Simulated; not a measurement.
System: AlH, net charge 0, singlet state. 
Geometry from a B3LYP-D3(BJ)/def2-TZVP optimisation:
```xyz
2

Al     0.0000     0.0000    -0.1187
H      0.0000     0.0000     1.5432
```

Quantity: vertical triplet-singlet gap (E(triplet) - E(singlet); each state is the SCF solution reached for its spin; for the singlet the Hartree-Fock reference is unstable and T1 is 0.014), in kcal/mol. Conventions: valence correlation only, UHF/UKS for unpaired electrons, spin-orbit terms neglected. No relativistic terms. CBS(X,Y): correlation extrapolated as X^-3; Hartree-Fock from the larger set. [CCSD(T)-MP2]/basis is that difference in the basis named.

| level | program | vertical triplet-singlet gap (kcal/mol) | minus last row |
|---|---|---|---|
| HF/def2-TZVPPD | unnamed code | 27.6 | -16.3 |
| HF/def2-QZVPPD | unnamed code | 27.3 | -16.6 |
| SVWN5/def2-TZVPD | unnamed code | 41.8 | -2.1 |
| r2SCAN/def2-TZVPD | unnamed code | 34.8 | -9.1 |
| MP2/def2-TZVPPD | unnamed code | 40.4 | -3.5 |
| MP2/aug-cc-pV(Q+d)Z | unnamed code | 40.8 | -3.1 |
| MP2/def2-QZVPPD | unnamed code | 40.8 | -3.1 |
| MP2/CBS(aug-cc-pV(T+d)Z,aug-cc-pV(Q+d)Z) | unnamed code | 41.3 | -2.6 |
| MP2/CBS(def2-TZVPPD,def2-QZVPPD) | unnamed code | 41.4 | -2.5 |
| RI-MP2/aug-cc-pV(T+d)Z | unnamed code | 40.4 | -3.5 |
| RI-MP2/def2-QZVPPD | unnamed code | 40.8 | -3.1 |
| CCSD/def2-TZVPPD | unnamed code | 43.9 | 0.0 |
| CCSD/CBS(def2-TZVPPD,def2-QZVPPD) | unnamed code | 44.0 | 0.1 |
| CCSD(T)/aug-cc-pV(T+d)Z | unnamed code | 43.8 | -0.1 |
| CCSD(T)/def2-QZVPPD | unnamed code | 43.8 | -0.1 |
| RI-MP2/CBS(aug-cc-pV(T+d)Z,aug-cc-pV(Q+d)Z)+[CCSD(T)-MP2]/aug-cc-pV(D+d)Z | unnamed code | 45.6 | 1.7 |
| RI-MP2/CBS(def2-TZVPPD,def2-QZVPPD)+[CCSD(T)-MP2]/def2-SVPD | unnamed code | 45.7 | 1.8 |
| RI-MP2/CBS(def2-TZVPPD,def2-QZVPPD)+[CCSD(T)-MP2]/def2-TZVPPD | unnamed code | 44.8 | 0.9 |
| RI-MP2/CBS(aug-cc-pV(T+d)Z,aug-cc-pV(Q+d)Z)+[CCSD(T)-MP2]/aug-cc-pV(Q+d)Z | unnamed code | 44.2 | 0.3 |
| CCSD(T)/CBS(def2-TZVPPD,def2-QZVPPD) | unnamed code | 43.9 | 0.0 |
| CCSD(T)/CBS(aug-cc-pV(T+d)Z,aug-cc-pV(Q+d)Z) | unnamed code | 43.9 | 0.0 |
